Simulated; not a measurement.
**Nudged elastic band run: AsBFH₅OSi**

The input (input.yaml):

```yaml
crystal:
  periodic: [false, false, false]
  atoms:
    - { symbol: O, position_ang: [-2.483039, 0.784716, 0.1819] }
    - { symbol: Si, position_ang: [-1.192408, -0.312644, 0.305712] }
    - { symbol: B, position_ang: [0.63623, 0.544967, -0.080206] }
    - { symbol: F, position_ang: [0.704208, 1.861988, -0.358386] }
    - { symbol: As, position_ang: [2.427493, -0.470715, 0.110045] }
    - { symbol: H, position_ang: [-2.30457, 1.648327, 0.594046] }
    - { symbol: H, position_ang: [-1.12756, -0.984698, 1.663654] }
    - { symbol: H, position_ang: [-1.477111, -1.390974, -0.704171] }
    - { symbol: H, position_ang: [3.008674, 0.046412, -1.216294] }
    - { symbol: H, position_ang: [1.891084, -1.778679, -0.4934] }
basis:
  gaussian: { orbitals: def2-SVP }
hamiltonian:
  xc: revpbe
neb:
  order_check: false
  images: 7
  f_tol: 0.03
  max_iterations: 60
  spring: 50.0
  final_atoms:
    - { symbol: O, position_ang: [-2.28459853, 0.52146877, 0.21590931] }
    - { symbol: Si, position_ang: [-0.98043593, -1.13532954, 0.21092621] }
    - { symbol: B, position_ang: [0.55447565, 0.17848912, -0.0389547] }
    - { symbol: F, position_ang: [0.22392526, 1.46964617, -0.41804787] }
    - { symbol: As, position_ang: [2.58569202, -0.16661309, 0.19311036] }
    - { symbol: H, position_ang: [-1.69225306, 1.28609497, 0.01662957] }
    - { symbol: H, position_ang: [-0.87242162, -1.12739473, 1.74573857] }
    - { symbol: H, position_ang: [-2.8610071, 0.43430026, -0.56893006] }
    - { symbol: H, position_ang: [2.93198366, 0.16521021, -1.27256096] }
    - { symbol: H, position_ang: [2.47764065, -1.67717215, -0.08092044] }
  initial_path:
    images:
      - { positions_ang: [[-2.483039, 0.784716, 0.1819], [-1.192408, -0.312644, 0.305712], [0.63623, 0.544967, -0.080206], [0.704208, 1.861988, -0.358386], [2.427493, -0.470715, 0.110045], [-2.30457, 1.648327, 0.594046], [-1.12756, -0.984698, 1.663654], [-1.477111, -1.390974, -0.704171], [3.008674, 0.046412, -1.216294], [1.891084, -1.778679, -0.4934]] }
      - { positions_ang: [[-2.37426461, 0.68596575, 0.02364437], [-1.11071334, -0.34461566, 0.31611776], [0.66482154, 0.55583481, 0.01458926], [0.7530029, 1.87599533, -0.04228204], [2.43361967, -0.39889914, -0.0670424], [-2.30262889, 1.54030176, 0.47579345], [-1.15416395, -0.90623602, 1.68419774], [-1.48182244, -1.22381787, -0.70777261], [2.66796431, -0.11428401, -1.36342583], [1.98718582, -1.72154495, -0.33091971]] }
      - { positions_ang: [[-2.26549022, 0.58721549, -0.13461125], [-1.02901868, -0.37658731, 0.32652352], [0.69341308, 0.56670261, 0.10938453], [0.80179779, 1.89000266, 0.27382193], [2.43974634, -0.32708328, -0.24412981], [-2.30068779, 1.43227653, 0.3575409], [-1.1807679, -0.82777403, 1.70474149], [-1.48653387, -1.05666174, -0.71137422], [2.32725461, -0.27498003, -1.51055766], [2.08328763, -1.6644109, -0.16843941]] }
      - { positions_ang: [[-2.15671583, 0.48846524, -0.29286688], [-0.94732402, -0.40855897, 0.33692927], [0.72200462, 0.57757042, 0.20417979], [0.85059269, 1.90400998, 0.58992589], [2.44587302, -0.25526742, -0.42121721], [-2.29874668, 1.32425129, 0.23928836], [-1.20737186, -0.74931205, 1.72528523], [-1.49124531, -0.88950561, -0.71497583], [1.98654492, -0.43567604, -1.65768949], [2.17938945, -1.60727685, -0.00595912]] }
      - { positions_ang: [[-2.04794144, 0.38971498, -0.45112251], [-0.86562936, -0.44053062, 0.34733503], [0.75059616, 0.58843822, 0.29897505], [0.89938759, 1.91801731, 0.90602985], [2.45199969, -0.18345156, -0.59830462], [-2.29680557, 1.21622605, 0.12103581], [-1.23397581, -0.67085007, 1.74582898], [-1.49595674, -0.72234948, -0.71857745], [1.64583522, -0.59637205, -1.80482132], [2.27549126, -1.5501428, 0.15652118]] }
      - { positions_ang: [[-2.10710571, 0.42265343, -0.28436455], [-0.894331, -0.61423035, 0.31323283], [0.70156603, 0.48595095, 0.21449261], [0.73052201, 1.80592453, 0.57501042], [2.48542277, -0.17924194, -0.40045087], [-2.14566744, 1.23369328, 0.09493425], [-1.14358726, -0.78498623, 1.74580637], [-1.83721933, -0.43318704, -0.6811656], [1.96737233, -0.40597649, -1.67175623], [2.32602861, -1.58190014, 0.09716077]] }
      - { positions_ang: [[-2.16626998, 0.45559188, -0.1176066], [-0.92303264, -0.78793008, 0.27913062], [0.6525359, 0.38346367, 0.13001017], [0.56165642, 1.69383174, 0.24399099], [2.51884586, -0.17503232, -0.20259713], [-1.99452932, 1.25116051, 0.06883269], [-1.05319872, -0.8991224, 1.74578377], [-2.17848192, -0.14402461, -0.64375375], [2.28890944, -0.21558092, -1.53869114], [2.37656595, -1.61365747, 0.03780037]] }
      - { positions_ang: [[-2.22543426, 0.48853033, 0.04915136], [-0.95173428, -0.96162981, 0.24502842], [0.60350577, 0.2809764, 0.04552774], [0.39279084, 1.58173895, -0.08702844], [2.55226894, -0.17082271, -0.00474338], [-1.84339119, 1.26862774, 0.04273113], [-0.96281017, -1.01325856, 1.74576117], [-2.51974451, 0.14513783, -0.60634191], [2.61044655, -0.02518536, -1.40562605], [2.4271033, -1.64541481, -0.02156003]] }
      - { positions_ang: [[-2.28459853, 0.52146877, 0.21590931], [-0.98043593, -1.13532954, 0.21092621], [0.55447565, 0.17848912, -0.0389547], [0.22392526, 1.46964617, -0.41804787], [2.58569202, -0.16661309, 0.19311036], [-1.69225306, 1.28609497, 0.01662957], [-0.87242162, -1.12739473, 1.74573857], [-2.8610071, 0.43430026, -0.56893006], [2.93198366, 0.16521021, -1.27256096], [2.47764065, -1.67717215, -0.08092044]] }
```

Command:

```bash
$ dft run input.yaml --threads 2 --pin off --max-ram 3072MiB --backend cpu --events-out ev --progress --plain --runs-dir out
```

Output, in part (warnings, iteration lines, the closing report on the highest movable image, with atoms numbered from 0):

```
NEB end point (image 0): max|allowed force component| = 1.216e-2 eV/Å (the criterion of neb.relax_end_points is 1.000e-2)
NEB end point (image 8): max|allowed force component| = 8.130e-3 eV/Å (the criterion of neb.relax_end_points is 1.000e-2)
NEB iter   1: max|band force component| = 1.467e1 eV/Å  barrier→ = 6.3955 eV  barrier← = 4.5251 eV  Δτ_max = 0.2000 Å  (252 SCF iters)
NEB iter   2: max|band force component| = 4.559e0 eV/Å  barrier→ = 4.0342 eV  barrier← = 2.1637 eV  Δτ_max = 0.1985 Å  (236 SCF iters)
NEB iter   3: max|band force component| = 2.686e0 eV/Å  barrier→ = 3.3708 eV  barrier← = 1.5003 eV  Δτ_max = 0.2000 Å  (240 SCF iters)
NEB iter   4: max|band force component| = 1.375e0 eV/Å  barrier→ = 3.1272 eV  barrier← = 1.2568 eV  Δτ_max = 0.2000 Å  (237 SCF iters)
NEB iter   5: max|band force component| = 1.429e0 eV/Å  barrier→ = 3.0215 eV  barrier← = 1.1510 eV  Δτ_max = 0.1010 Å  (213 SCF iters)
NEB iter   6: max|band force component| = 1.359e0 eV/Å  barrier→ = 2.9011 eV  barrier← = 1.0306 eV  Δτ_max = 0.1018 Å  (208 SCF iters)
NEB iter   7: max|band force component| = 1.502e0 eV/Å  barrier→ = 2.8052 eV  barrier← = 0.9347 eV  Δτ_max = 0.2000 Å  (206 SCF iters)
NEB iter   8: max|band force component| = 1.855e0 eV/Å  barrier→ = 2.6950 eV  barrier← = 0.8246 eV  Δτ_max = 0.2000 Å  (227 SCF iters)
NEB iter   9: max|band force component| = 1.964e0 eV/Å  barrier→ = 2.5581 eV  barrier← = 0.6876 eV  Δτ_max = 0.2000 Å  (229 SCF iters)
NEB iter  10: max|band force component| = 7.454e-1 eV/Å  barrier→ = 2.7465 eV  barrier← = 0.8761 eV  Δτ_max = 0.1946 Å  (236 SCF iters)
NEB iter  11: max|band force component| = 7.813e-1 eV/Å  barrier→ = 2.7044 eV  barrier← = 0.8340 eV  Δτ_max = 0.1001 Å  (220 SCF iters)
NEB iter  12: max|band force component| = 5.747e-1 eV/Å  barrier→ = 2.7220 eV  barrier← = 0.8515 eV  Δτ_max = 0.1002 Å  (209 SCF iters)
NEB iter  13: max|band force component| = 6.215e-1 eV/Å  barrier→ = 2.6901 eV  barrier← = 0.8197 eV  Δτ_max = 0.0504 Å  (221 SCF iters)
NEB iter  14: max|band force component| = 1.126e0 eV/Å  barrier→ = 2.6269 eV  barrier← = 0.7564 eV  Δτ_max = 0.0250 Å  (206 SCF iters)
NEB iter  15: max|band force component| = 8.218e-1 eV/Å  barrier→ = 2.5620 eV  barrier← = 0.6916 eV  Δτ_max = 0.0252 Å  (210 SCF iters)
NEB iter  16: max|band force component| = 7.731e-1 eV/Å  barrier→ = 2.5088 eV  barrier← = 0.6383 eV  CI = image 5  Δτ_max = 0.0506 Å  (209 SCF iters)
NEB iter  17: max|band force component| = 8.701e-1 eV/Å  barrier→ = 2.5913 eV  barrier← = 0.7209 eV  CI = image 5  Δτ_max = 0.0997 Å  (205 SCF iters)
NEB iter  18: max|band force component| = 6.613e-1 eV/Å  barrier→ = 2.7146 eV  barrier← = 0.8442 eV  CI = image 5  Δτ_max = 0.1006 Å  (206 SCF iters)
NEB iter  19: max|band force component| = 6.942e-1 eV/Å  barrier→ = 2.7390 eV  barrier← = 0.8685 eV  CI = image 5  Δτ_max = 0.1002 Å  (212 SCF iters)
NEB iter  20: max|band force component| = 3.951e-1 eV/Å  barrier→ = 2.7166 eV  barrier← = 0.8462 eV  CI = image 5  Δτ_max = 0.0997 Å  (213 SCF iters)
NEB iter  21: max|band force component| = 2.566e-1 eV/Å  barrier→ = 2.7035 eV  barrier← = 0.8331 eV  CI = image 5  Δτ_max = 0.1001 Å  (207 SCF iters)
NEB iter  22: max|band force component| = 1.302e-1 eV/Å  barrier→ = 2.7014 eV  barrier← = 0.8309 eV  CI = image 5  Δτ_max = 0.1012 Å  (208 SCF iters)
NEB iter  23: max|band force component| = 4.288e-1 eV/Å  barrier→ = 2.6986 eV  barrier← = 0.8282 eV  CI = image 5  Δτ_max = 0.0498 Å  (208 SCF iters)
NEB iter  24: max|band force component| = 2.006e-1 eV/Å  barrier→ = 2.6974 eV  barrier← = 0.8270 eV  CI = image 5  Δτ_max = 0.0659 Å  (208 SCF iters)
NEB iter  25: max|band force component| = 1.014e-1 eV/Å  barrier→ = 2.6967 eV  barrier← = 0.8263 eV  CI = image 5  Δτ_max = 0.0511 Å  (214 SCF iters)
NEB iter  26: max|band force component| = 4.794e-2 eV/Å  barrier→ = 2.6962 eV  barrier← = 0.8257 eV  CI = image 5  Δτ_max = 0.0304 Å  (211 SCF iters)
NEB iter  27: max|band force component| = 2.383e-2 eV/Å  barrier→ = 2.6960 eV  barrier← = 0.8255 eV  CI = image 5  Δτ_max = 0.0000 Å  (424 SCF iters)
Total energy: -74217.21514861 eV, -2727.4323504761 hartree
Atom 0 at    -2.483907     0.622774     0.465843 Å, force     0.007379    -0.006877    -0.005638 eV/Å
Atom 1 at    -0.960987    -0.615078     0.277241 Å, force    -0.011107    -0.006496    -0.001249 eV/Å
Atom 2 at     0.699909     0.469823    -0.065356 Å, force     0.001578     0.019892    -0.011807 eV/Å
Atom 3 at     0.588179     1.750101    -0.498510 Å, force     0.003287    -0.012998     0.007498 eV/Å
Atom 4 at     2.608489    -0.307498     0.124525 Å, force     0.006077    -0.002926     0.002110 eV/Å
Atom 5 at    -2.242434     1.445418    -0.016235 Å, force    -0.005345     0.004324     0.001910 eV/Å
Atom 6 at    -0.899294    -1.280400     1.632415 Å, force    -0.000489     0.000958     0.001225 eV/Å
Atom 7 at    -2.397218    -0.306231    -0.451955 Å, force     0.000955     0.002159     0.005074 eV/Å
Atom 8 at     2.996405    -0.066524    -1.346233 Å, force    -0.001033     0.000633    -0.001744 eV/Å
Atom 9 at     2.173860    -1.763683    -0.118836 Å, force    -0.001301     0.001330     0.002619 eV/Å
Dipole moment:    -0.080429     0.147797    -0.163864 e Å
```

The forces met the threshold. Beside the main top the profile has a ripple of under 15 meV (maxima at images 1, 5), which may be a very shallow well or noise. Neighbouring images differ by up to 1.4 eV, so the band resolves the path poorly. Another band between the same ends (7 images) ends at a top of the same energy, where a vibrational analysis finds 1 clearly imaginary mode. The orbitals stay closed-shell, which can raise the energy where a bond breaks towards radicals; this wasn't checked here.

Final band (atoms are numbered from 1 in the order of the input):

| image | path coordinate (Å) | energy (eV) | Si2–H8 (Å) | O1–H8 (Å) |
| --- | --- | --- | --- | --- |
| 0 | 0.00 | 0.00 | 1.50 | 2.56 |
| 1 | 0.58 | 0.01 | 1.51 | 2.64 |
| 2 | 1.16 | 0.00 | 1.52 | 2.67 |
| 3 | 1.74 | 0.11 | 1.51 | 2.51 |
| 4 | 2.31 | 1.27 | 1.50 | 1.95 |
| 5 | 2.89 | 2.70 | 1.64 | 1.31 |
| 6 | 3.47 | 2.07 | 2.19 | 0.99 |
| 7 | 4.06 | 1.90 | 2.53 | 0.98 |
| 8 | 4.64 | 1.87 | 2.57 | 0.98 |

Time of the run: 2.4 min on 2 threads of AMD EPYC 9R45 96-Core Processor (Zen 5), on a shared host, peak memory 0.2 GiB.
